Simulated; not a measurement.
An input meant for Co(sacsac)3 (C15H21CoS6) (charge 0, singlet).

```yaml
crystal:
  periodic: [false, false, false]
  atoms:
    - {symbol: Co, position_ang: [0.033463, 0.043971, -0.040454]}
    - {symbol: S, position_ang: [-0.429932, 0.354984, 2.134204]}
    - {symbol: C, position_ang: [0.933154, 0.568254, 3.127202]}
    - {symbol: C, position_ang: [0.594335, 0.732306, 4.594009]}
    - {symbol: C, position_ang: [2.294303, 0.599388, 2.779295]}
    - {symbol: C, position_ang: [2.938901, 0.479988, 1.535713]}
    - {symbol: C, position_ang: [4.452315, 0.539814, 1.539821]}
    - {symbol: S, position_ang: [2.269239, 0.248513, -0.007851]}
    - {symbol: H, position_ang: [1.178247, 1.561225, 5.043962]}
    - {symbol: H, position_ang: [-0.483887, 0.926908, 4.746748]}
    - {symbol: H, position_ang: [0.855492, -0.195090, 5.147753]}
    - {symbol: H, position_ang: [2.978589, 0.750598, 3.632828]}
    - {symbol: H, position_ang: [4.806526, 1.427482, 2.103710]}
    - {symbol: H, position_ang: [4.865179, 0.579782, 0.514680]}
    - {symbol: H, position_ang: [4.866704, -0.358720, 2.045500]}
    - {symbol: S, position_ang: [-2.146879, -0.440101, -0.270147]}
    - {symbol: C, position_ang: [-3.152796, 0.910534, -0.501964]}
    - {symbol: C, position_ang: [-4.621841, 0.559775, -0.613650]}
    - {symbol: C, position_ang: [-2.813778, 2.271624, -0.588170]}
    - {symbol: C, position_ang: [-1.571519, 2.926325, -0.520376]}
    - {symbol: C, position_ang: [-1.586594, 4.436969, -0.628722]}
    - {symbol: S, position_ang: [-0.018108, 2.272823, -0.308180]}
    - {symbol: H, position_ang: [-5.095253, 1.107034, -1.454605]}
    - {symbol: H, position_ang: [-4.774537, -0.526100, -0.759494]}
    - {symbol: H, position_ang: [-5.153219, 0.857824, 0.315786]}
    - {symbol: H, position_ang: [-3.675125, 2.946273, -0.739321]}
    - {symbol: H, position_ang: [-2.163110, 4.758180, -1.520962]}
    - {symbol: H, position_ang: [-0.564838, 4.854863, -0.694845]}
    - {symbol: H, position_ang: [-2.085009, 4.877275, 0.261482]}
    - {symbol: S, position_ang: [0.290141, -2.120934, 0.495106]}
    - {symbol: C, position_ang: [0.491496, -3.162128, -0.833604]}
    - {symbol: C, position_ang: [0.623759, -4.620160, -0.446009]}
    - {symbol: C, position_ang: [0.536278, -2.859791, -2.205147]}
    - {symbol: C, position_ang: [0.436732, -1.636751, -2.891223]}
    - {symbol: C, position_ang: [0.502405, -1.692649, -4.403391]}
    - {symbol: S, position_ang: [0.226151, -0.068459, -2.274336]}
    - {symbol: H, position_ang: [1.440083, -5.108186, -1.017030]}
    - {symbol: H, position_ang: [0.818950, -4.740890, 0.636184]}
    - {symbol: H, position_ang: [-0.316964, -5.161345, -0.685237]}
    - {symbol: H, position_ang: [0.676655, -3.737814, -2.860248]}
    - {symbol: H, position_ang: [1.397553, -2.259568, -4.733507]}
    - {symbol: H, position_ang: [0.535406, -0.682167, -4.851435]}
    - {symbol: H, position_ang: [-0.388649, -2.221858, -4.804064]}
basis:
  gaussian: {orbitals: def2-mTZVP, fitting: {mean_field: def2-universal-jkfit}}
total_charge: 3
magnetization: {spin_polarized: true, initial_magnetization: 1}
hamiltonian: {xc: {name: B97M-V}}
output: {forces: true}
```

```sh
$ dft run in.yaml --threads 2 --pin off --events-out ev --progress --plain --max-ram 20480MiB --backend cuda --devices 0, --max-vram 18GiB
```

Shortened log:

```
Functional definition: B97M-V
2535 factors; integrals over basis functions are off by at most 3.6e-1 eV
mean field evaluation 1: about -118375.6364 eV, gradient 1.9e2 eV
mean field evaluation 2: about -117705.0946 eV, gradient 4.0e2 eV
mean field evaluation 4: about -118438.0171 eV, gradient 1.4e2 eV
mean field evaluation 8: about -118438.0230 eV, gradient 1.4e2 eV
mean field evaluation 16: about -118491.1386 eV, gradient 5.9e-1 eV
mean field evaluation 32: about -118429.8947 eV, gradient 1.1e2 eV
mean field evaluation 64: about -118487.3627 eV, gradient 3.4e1 eV
mean field evaluation 96: about -118489.5195 eV, gradient 5.7e0 eV
mean field evaluation 128: about -118490.6789 eV, gradient 4.6e-1 eV
mean field -118491.14919300 eV, -4354.4694166570 hartree, gradient 2.8e-5 eV, S^2 1.798163; 8 other end points of the search recorded, 0 dependent functions left out
reference -118491.14933130 eV, -4354.4694217395 hartree; 116, 115 occupied and 397, 398 virtual orbitals, 2535 factors
Total energy: -118491.14933130 eV, -4354.4694217395 hartree
Atom 0 force     0.055751    -0.064295     0.028460 eV/Å
Atom 1 force     0.620677     0.265542     0.395566 eV/Å
Atom 2 force    -0.499415     0.017031     0.917845 eV/Å
Atom 3 force    -0.211317     0.128323    -0.120190 eV/Å
Atom 4 force     0.234364     0.046775     0.214392 eV/Å
Atom 5 force     1.004557    -0.084301    -0.148662 eV/Å
Atom 6 force    -0.066755     0.125950    -0.250869 eV/Å
Atom 7 force     0.249402     0.035769     0.641105 eV/Å
Atom 8 force    -0.295315    -0.505065    -0.283534 eV/Å
Atom 9 force     0.722537    -0.153818    -0.021200 eV/Å
Atom 10 force    -0.082451     0.486484    -0.324847 eV/Å
Atom 11 force    -0.418534    -0.097829    -0.522410 eV/Å
Atom 12 force    -0.230009    -0.526234    -0.286034 eV/Å
Atom 13 force    -0.197777    -0.036794     0.703851 eV/Å
Atom 14 force    -0.273459     0.486193    -0.226635 eV/Å
Atom 15 force    -0.415381     0.652034    -0.256170 eV/Å
Atom 16 force    -0.927659    -0.510659     0.018105 eV/Å
Atom 17 force     0.117269    -0.212008    -0.125355 eV/Å
Atom 18 force    -0.257170     0.206654    -0.054282 eV/Å
Atom 19 force     0.247518     1.026482     0.030724 eV/Å
Atom 20 force     0.250603    -0.075217    -0.105735 eV/Å
Atom 21 force    -0.727210     0.268567    -0.010233 eV/Å
Atom 22 force     0.296405    -0.274569     0.510798 eV/Å
Atom 23 force     0.021700     0.728546     0.122748 eV/Å
Atom 24 force     0.315178    -0.102346    -0.493166 eV/Å
Atom 25 force     0.528225    -0.414516     0.101167 eV/Å
Atom 26 force     0.288571    -0.212348     0.526637 eV/Å
Atom 27 force    -0.704502    -0.202438     0.051089 eV/Å
Atom 28 force     0.221162    -0.285061    -0.482824 eV/Å
Atom 29 force     0.217899    -0.398185    -0.579343 eV/Å
Atom 30 force     0.020077    -0.913179     0.438818 eV/Å
Atom 31 force     0.121874     0.115051     0.207783 eV/Å
Atom 32 force     0.060070    -0.273246    -0.156327 eV/Å
Atom 33 force    -0.053992     0.208842    -1.018603 eV/Å
Atom 34 force     0.097635     0.260309     0.066133 eV/Å
Atom 35 force    -0.008468    -0.698923    -0.261948 eV/Å
Atom 36 force    -0.499410     0.307294     0.290883 eV/Å
Atom 37 force    -0.155034    -0.000286    -0.722454 eV/Å
Atom 38 force     0.498834     0.317090     0.072904 eV/Å
Atom 39 force    -0.098765     0.537034     0.402709 eV/Å
Atom 40 force    -0.524094     0.281660     0.218987 eV/Å
Atom 41 force    -0.029301    -0.698903     0.223941 eV/Å
Atom 42 force     0.485710     0.238589     0.266176 eV/Å
Dipole moment:    -0.067560    -0.062859     0.066140 e Å
```

(1) What is wrong with this run?

Results:

(1) The charge is far from what the species holds (3 typed, 0 meant). The run converged. The result belongs to that input, not to the species as meant. The charge 3 doublet is spin-contaminated (final ⟨S²⟩ up to 1.80, 0.75 for a pure state).

Time and hardware: the run behind this (43 atoms in its input) took 65 s of wall time on one NVIDIA H100 GPU, with 2 threads of AMD EPYC 7R13. The host and GPU were shared, so the time is rough. The program was a development build.
